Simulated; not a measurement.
The numbers below are computed, except where a source is named.
Pa V, configuration [Rn] 5f1.

Level of theory: scalar-relativistic Kohn-Sham, exchange-only LDA, spin-polarised, spherical densities, finite nucleus; open shells are filled with parallel spins first (spin-orbit coupling, left out, can overturn this in heavy ions); Fermi nuclear charge, rms radius 5.6995 fm (a radial shooting solver on a logarithmic mesh with Libxc functionals).

Energy parts (hartree):
part                   energy
total             -27165.0368
kinetic            31764.5369
electron-nucleus  -68509.0365
Hartree            10017.6978
exchange            -438.2350

Orbitals (lengths in bohr, moments of r in powers of bohr; r(max) is where P^2 peaks; r(90%) holds 90 % of the orbital's charge):
orbital  occ.  eigenvalue (hartree)  r(90%)    r(max)      <r>
1s up       1             -4146.772  0.0257  0.008298  0.01389
1s down     1             -4146.772  0.0257  0.008298  0.01389
2s up       1             -773.3151  0.0910   0.04917  0.05831
2s down     1             -773.3150  0.0910   0.04917  0.05831
2p up       3             -645.7973  0.0885   0.04185  0.05414
2p down     3             -645.7972  0.0885   0.04185  0.05414
3s up       1             -195.4910   0.221    0.1391   0.1504
3s down     1             -195.4877   0.221    0.1391   0.1504
3p up       3             -159.9728   0.231    0.1415   0.1543
3p down     3             -159.9694   0.231    0.1415   0.1543
3d up       5             -128.4683   0.217    0.1155   0.1403
3d down     5             -128.4656   0.217    0.1155   0.1403
4s up       1             -50.39622   0.467    0.3098   0.3262
4s down     1             -50.39371   0.467    0.3098   0.3262
4p up       3             -38.77896   0.507    0.3306   0.3509
4p down     3             -38.77664   0.507    0.3306   0.3509
4d up       5             -26.86748   0.539    0.3338   0.3645
4d down     5             -26.86495   0.539    0.3338   0.3644
4f up       7             -14.16873   0.563    0.2904   0.3623
4f down     7             -14.16511   0.562    0.2904   0.3623
5s up       1             -12.15397   0.963    0.6460   0.6817
5s down     1             -12.14101   0.962    0.6458   0.6814
5p up       3              -8.57276    1.09    0.7176   0.7673
5p down     3              -8.55570    1.09    0.7172   0.7667
5d up       5              -4.75308    1.32    0.8148   0.9038
5d down     5              -4.73125    1.31    0.8142   0.9029
5f up       1              -1.35456    2.19     1.087    1.391
5f down     0              -1.33026    2.20     1.086    1.396
6s up       1              -2.95039    2.09     1.370    1.478
6s down     1              -2.92533    2.09     1.370    1.480
6p up       3              -2.04339    2.52     1.616    1.770
6p down     3              -2.02262    2.53     1.618    1.775
6d up       0              -1.14706    3.46     2.142    2.399
6d down     0              -1.13391    3.48     2.151    2.412
7s up       0              -1.06778    4.32     2.941    3.097
7s down     0              -1.05924    4.34     2.951    3.110

The highest occupied level is 5f up at -36.859 eV. Summed over all electrons, <r^2> = 47.71 bohr^2, which gives a Langevin (diamagnetic) susceptibility term of -37.8 x 10^-6 cm^3/mol. For comparison, the ionisation energy in NIST's Atomic Spectra Database is 44.3 eV (theoretical). In exact Kohn-Sham theory the highest level is minus the ionisation energy, but local and semilocal functionals leave it too shallow, through self-interaction and a potential that decays too fast; potentials with the right tail come closer. Spin moment in Bohr magnetons: 1.

Cost: the calculation behind this took 0.29 s (wall time) on one thread (processor not recorded).
